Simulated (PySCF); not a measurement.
**¹⁷O chemical shifts**

PySCF 2.14.0 with density-fitted response routines calculation with GIAO PBE0/pcSseg-1 shieldings and coordinates at the GFN2-xTB level; in vacuum, fast rotation and ring inversion assumed for equivalent nuclei, non-relativistic, single conformer.

Shieldings were converted by a linear fit to measured shifts: ¹⁷O (scatter 10.7 ppm rms, 12.2 ppm with the 3 outliers that the fit left out vs liquid water, solution or neat liquid). Occasional misses reach two or three times the rms, and more in compound classes unlike the fitted ones.

Problem. Give the ¹⁷O shifts of `O[Si@@]1(N[SiH3])C=CC1`, `[SiH3]O[SiH2]OC[SiH2]P`, `C[Si@H](P)O[SiH2]O[SiH3]`, `C#Cc1ncon1`, `O[SiH2]O[Si@H](P)C[SiH3]`.

Solution. 
```tsv
compound	environment	δ (ppm)
O[Si@@]1(N[SiH3])C=CC1	oxygen bonded to Si, H	3.3
[SiH3:1][O:2][SiH2:3][O:4][CH2:5][SiH2:6][PH2:7]	O4: oxygen bonded to C, Si	1.3
[SiH3:1][O:2][SiH2:3][O:4][CH2:5][SiH2:6][PH2:7]	O2: oxygen bonded to 2 Si	-1.3
[CH3:1][Si@H:2]([PH2:3])[O:4][SiH2:5][O:6][SiH3:7]	O4: oxygen bonded to 2 Si	28.9
[CH3:1][Si@H:2]([PH2:3])[O:4][SiH2:5][O:6][SiH3:7]	O6: oxygen bonded to 2 Si	-3.9
C#Cc1ncon1	aromatic ring oxygen	346.5
[OH:1][SiH2:2][O:3][Si@H:4]([PH2:5])[CH2:6][SiH3:7]	O3: oxygen bonded to 2 Si	21.2
[OH:1][SiH2:2][O:3][Si@H:4]([PH2:5])[CH2:6][SiH3:7]	O1: oxygen bonded to Si, H	-4.4
```

Cost: 5 timed runs behind this (PBE0/pcSseg-1 NMR shielding; inputs of 9 to 18 atoms) took 6.9 to 52 s of wall time each (median 44 s), on one thread of various Arm Neoverse and Intel Xeon processors. The hosts were shared, so the times are rough.
